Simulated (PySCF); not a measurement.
Several species in one continuum solvent.

All values: PBE0/pcSseg-1 (PySCF, non-relativistic), each on one gas-phase PBE0-D3(BJ)/def2-SVP geometry that isn't relaxed in the solvent. The solvent is an IEF-PCM continuum (Bondi radii, 1.10 Å for H, scaled by 1.2). The model holds no explicit solvent molecules, cavitation or dispersion. Spin–orbit coupling is left out although an atom past zinc is present.

Question: Order them by E(solvent) − E(gas) in chloroform (ε = 4.711), most negative first (kcal/mol).
A. `[CH2:1]=[C:2]([CH3:3])[C:4]1=[C:5]([F:6])[CH:7]=[CH:8][GeH2:9]1` with C1–C2–C4–C5 -179°
B. `[CH2:1]=[CH:2][P@@:3]1(=[N:4][SiH3:5])[CH2:6][C@H:7]1[CH3:8]` with C1–C2–P3–N4 0°
C. `[F:1][CH2:2][c:3]1[cH:4][cH:5][c:6]([GeH3:7])[cH:8][cH:9]1` with F1–C2–C3–C4 -90°
D. `[CH2:1]=[CH:2][C:3]1=[CH:4][C:5]([F:6])=[CH:7][Ge@H:8]1[CH3:9]` with C1–C2–C3–C4 178°
E. `[CH2:1]=[CH:2][CH2:3][Ge@H:4]1[CH:5]=[CH:6][CH:7]=[C:8]1[F:9]` with C1–C2–C3–Ge4 -100°, C2–C3–Ge4–C5 -40°

Answer: B (-4.3), C (-3.3), E (-2.7), D (-2.5), A (-1.9).

```csv
SMILES,charge,ΔE (kcal/mol),polarisation term (kcal/mol),HOMO shift (eV),dipole gas (D),dipole solvent (D),atoms
C=C[P@@]1(=N[SiH3])C[C@H]1C,0,-4.3,-4.9,-0.03,4.32,5.28,20
FCc1cc[c]([GeH3])cc1,0,-3.3,-3.6,+0.06,1.62,1.87,18
C=C[CH2][Ge@H]1[CH]=CC=[C]1F,0,-2.7,-2.9,-0.02,1.38,1.70,18
C=C[C]1=CC(F)=[CH][Ge@H]1[CH3],0,-2.5,-2.7,+0.02,1.88,2.31,18
C=C(C)[C]1=C(F)C=[CH][GeH2]1,0,-1.9,-2.1,0.00,0.94,1.19,18
```

The polarisation term is half the interaction of the solute with the induced surface charges.

Timing: 10 timed runs behind this (PBE0/pcSseg-1 NMR shielding; inputs of 18 to 20 atoms) needed 34 s to 2.8 min of wall time each (median 2.1 min), on one thread of various Arm Neoverse and Intel Xeon processors. The hosts were shared, so the times are rough.
